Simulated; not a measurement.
`O[SiH](Br)O[SiH3]` → H₂O + `[SiH3]O[Si]Br` at 700 K and 1 bar (silylene formation by 1,1-elimination).

Gas-phase electronic energies from the program, PBE0-D4/def2-TZVP geometries. CCSD(T)/CBS is the MP2 limit (def2-TZVPP, def2-QZVPP) plus CCSD(T) − MP2 in def2-TZVPP, frozen cores. This one scheme is used for every species. For Br outer-core shells are correlated without core-valence functions, which leaves a few kJ/mol of doubt a bond. Scalar relativity is left out up to krypton. Each species was taken in one conformer, which may not be the lowest.

```json
{"species": "`O[SiH](Br)O[SiH3]`", "CCSD(T)/CBS energy (Eh)": "-3305.02778", "H − E (kJ/mol)": "229.8", "S (J/(mol·K))": "529.2"}
{"species": "H₂O", "CCSD(T)/CBS energy (Eh)": "-76.37941", "H − E (kJ/mol)": "80.5", "S (J/(mol·K))": "218.4"}
{"species": "`[SiH3]O[Si]Br`", "CCSD(T)/CBS energy (Eh)": "-3228.55316", "H − E (kJ/mol)": "145.1", "S (J/(mol·K))": "444.5"}
```

H − E and S are ideal-gas, rigid-rotor, harmonic terms from PBE0-D4/def2-TZVP, for one conformer and one mirror image of each species. 1 Eh = 2625.50 kJ/mol, R = 8.31446 J/(mol·K).

Question: By hand: ΔE, ΔH, ΔS and ΔG.

Answer: ΔE = (-76.37941) + (-3228.55316) − (-3305.02778) = 0.09521 Eh = 250.0 kJ/mol. Δ(H − E) = 80.5 + 145.1 − 229.8 = -4.2, so ΔH = 245.8 kJ/mol. ΔS = 218.4 + 444.5 − 529.2 = 133.7 J/(mol·K). ΔG = 245.8 − 700 × (133.7)/1000 = 152.2 kJ/mol.

Question: By hand: the equilibrium constant, and the temperature at which ΔG would vanish if ΔH and ΔS stayed fixed.

Answer: log₁₀ K = −ΔG/(RT ln 10) = -11.4. ΔG = 0 at ΔH/ΔS = 1838 K.

The number of gas molecules changes by +1, which sets the sign of ΔS. A doubt of 5 kJ/mol in ΔE shifts log₁₀ K by 0.4 here. Other conformers and mirror images would add mixing entropy, several J/(mol·K) or more a flexible species. Modes under 60 cm⁻¹, often nearly free rotors, make the harmonic entropy too high. These are equilibria of isolated gas molecules and say nothing of rates. Largest T1 diagnostic: 0.012 (customary marks: 0.02 for closed shells, 0.045 for open ones).

Wall times of runs on species here (3 to 10 atoms): CCSD(T)/def2-QZVPP single point, 1.4 s on 2 threads; PBE0-D4/def2-TZVPP single point (3 runs), 0.2 to 3.9 s each on 2 to 4 threads; MP2/def2-QZVPP single point (2 runs), 24 s each on 2 to 4 threads; PBE0-D4/def2-TZVP relaxation (3 runs), 0.8 s to 4.5 min each on 2 to 4 threads; CCSD(T)/def2-TZVPP single point (3 runs), 0.3 s to 3.7 min each on 2 to 4 threads; PBE0-D4/def2-TZVP vibrational analysis (3 runs), 0.8 s to 3 min each on 2 to 4 threads. The processor was AMD EPYC 7B13 (where recorded). Some hosts were shared, so the times are rough. The program was a development build.
